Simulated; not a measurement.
Cartesian coordinates (Å):
```xyz
5

O      1.0682    -0.4740    -0.0476
C     -0.0940     0.1050     0.0108
B     -1.6064     0.7991     0.0806
O     -1.1325    -0.6260    -0.0668
H      1.7647     0.1959     0.0231
```
Charge 0, spin multiplicity 1.

Level of theory: frozen-core CCSD(T)/cc-pVTZ // B3LYP-D3(BJ)/def2-TZVP.

- HF energy: -212.81630 Ha
- MP2 correlation energy: -0.69139 Ha

### Question
Estimate the CCSD correlation energy, the (T) correction, the total energy and the T1 diagnostic.

### Answer

```json
{
  "CCSD correlation energy": "-0.70523 Ha",
  "(T) correction": "-0.03265 Ha",
  "CCSD(T) total energy": "-213.55419 Ha",
  "T1 diagnostic": "0.018"
}
```
